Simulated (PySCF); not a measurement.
What PySCF settings do for RbLi

Base input, run as `OMP_NUM_THREADS=1 python input.py` with PySCF 2.14:

```python
from pyscf import gto, scf, mp

mol = gto.M(
    atom='Rb 0 0 0; Li 0 0 3.011',
    basis='def2-tzvp',
    ecp={'Rb': 'def2-tzvp'},
    charge=0,
    spin=0,
    verbose=4,
)
mf = scf.RHF(mol)
mf.kernel()
mp.MP2(mf).kernel()
mf.dip_moment()
print('orbital energies (hartree):', mf.mo_energy[..., max(0, mol.nelec[1]-3):mol.nelec[0]+3].round(4))
```

Base result: E(SCF) = -31.224604 Eh, 9 cycles, E(MP2) − E(SCF) = -0.11804 Eh, μz(SCF) = -4.45 D. Stability towards an unrestricted solution was not tested. The bond length is a typed value, not an optimised one.

Hardware: Intel Xeon 6975P-C, 1 thread, shared host. Wall time 1.3 s, peak memory 0.11 GiB.

Each row names what differs from the base; energies in brackets are changes from the base.

| change | result | wall time (s) |
| --- | --- | --- |
| electric field along z (a.u.): none → -0.01 [may be another electronic state] | E(SCF) = -31.259465 Eh (-0.9486 eV), 9 cycles, E(MP2) − E(SCF) = -0.11381 Eh, μz(SCF) = -12.78 D | 0.8 |
| cycle limit: 50 → 3 [unsound on purpose] | not converged: SCF after 3 cycles | 0.86 |
| spin (2S): 0 → 4; SCF type: RHF → UHF [a high spin state] | E(SCF) = -30.618441 Eh (+16.4945 eV), E(MP2) − E(SCF) = -0.08784 Eh, ⟨S²⟩ = 6.003, μz(SCF) = 0.18 D | 1.4 |
| basis set: def2-tzvp → ano-rcc-vdzp; core potential: on → off; spin-free X2C: off → on | E(SCF) = -2986.495199 Eh, 9 cycles, E(MP2) − E(SCF) = -0.20032 Eh, μz(SCF) = -4.19 D | 3.3 |
| charge: 0 → 1; spin (2S): 0 → 1; SCF type: RHF → UHF [another spin of the ion may lie lower] | E(SCF) = -31.087058 Eh (+3.7428 eV), 9 cycles, E(MP2) − E(SCF) = -0.09469 Eh, ⟨S²⟩ = 0.750 | 0.8 |
| geometry: bond 3.011 → bond 3.101 | E(SCF) = -31.227185 Eh (-0.0702 eV), 9 cycles, E(MP2) − E(SCF) = -0.11742 Eh, μz(SCF) = -4.54 D | 1.1 |
| step after the SCF: mp2 → optimize | E(SCF) = -31.224604 Eh (+0.0000 eV), 9 cycles, all at the start geometry; optimised bond 3.692 Å with E = -31.233849 Eh after 7 steps | 5.6 |
| spin (2S): 0 → 2; SCF type: RHF → UHF [a high spin state] | E(SCF) = -31.208322 Eh (+0.4431 eV), 11 cycles, E(MP2) − E(SCF) = -0.10303 Eh, ⟨S²⟩ = 2.000, μz(SCF) = 0.94 D | 0.89 |
| electric field along z (a.u.): none → 0.01 [may be another electronic state] | E(SCF) = -31.232162 Eh (-0.2056 eV), 9 cycles, E(MP2) − E(SCF) = -0.12353 Eh, μz(SCF) = 10.31 D | 0.96 |
| level shift (hartree): none → 1 | not converged: SCF after 50 cycles | 1.1 |
| frozen orbitals: 0 → 40 [unsound on purpose] | stops with AssertionError after the SCF | 0.96 |
| functional: none (Hartree–Fock) → revtpss; SCF type: RHF → RKS; step after the SCF: mp2 → analyze | E(SCF) = -31.564533 Eh, 8 cycles, μz(SCF) = -4.04 D | 2.4 |
| geometry: bond 3.011 → bond 10 [unsound on purpose] [stretched restricted solution, likely unstable] | E(SCF) = -31.173607 Eh (+1.3877 eV), 15 cycles, E(MP2) − E(SCF) = -0.13625 Eh, μz(SCF) = -10.70 D | 1.4 |
| SCF type: RHF → ROHF | E(SCF) = -31.224604 Eh (+0.0000 eV), 9 cycles, E(MP2) − E(SCF) = -0.11804 Eh, μz(SCF) = -4.45 D | 0.8 |
| geometry: bond 3.011 → bond 3.372 | E(SCF) = -31.232139 Eh (-0.2050 eV), 9 cycles, E(MP2) − E(SCF) = -0.11582 Eh, μz(SCF) = -4.84 D | 0.88 |
| geometry: bond 3.011 → bond 9.033 [stretched restricted solution, likely unstable] | E(SCF) = -31.178605 Eh (+1.2517 eV), 14 cycles, E(MP2) − E(SCF) = -0.12909 Eh, μz(SCF) = -10.20 D | 1.4 |
| geometry: bond 3.011 → bond 0.5 [unsound on purpose] | E(SCF) = -20.443597 Eh, 10 cycles, E(MP2) − E(SCF) = -0.14665 Eh, μz(SCF) = 1.10 D | 1.3 |
| smearing width (hartree): none → 0.01; step after the SCF: mp2 → none | E(SCF) = -31.224441 Eh (+0.0044 eV), 10 cycles, μz(SCF) = -4.44 D | 1 |
| geometry: bond 3.011 → bond 0.1 [unsound on purpose] | E(SCF) = 99.024862 Eh, 11 cycles, E(MP2) − E(SCF) = -0.09630 Eh, μz(SCF) = 1.95 D | 0.76 |
| step after the SCF: mp2 → eomip; number of roots: default → 5 | E(SCF) = -31.224604 Eh (+0.0000 eV), 9 cycles, E(CCSD) − E(SCF) = -0.13727 Eh, μz(SCF) = -4.45 D, ionisation roots 4.614, 7.082, 7.082, 7.495, 8.638 eV | 2 |

**Question.** Order these changes by how far they move the SCF energy from the base, largest first: (1) electric field along z (a.u.): none → -0.01; (2) electric field along z (a.u.): none → 0.01; (3) geometry: bond 3.011 → bond 3.372; (4) geometry: bond 3.011 → bond 9.033.

**Answer.** (4) +1.2517 eV, (1) -0.9486 eV, (2) -0.2056 eV, (3) -0.2050 eV.
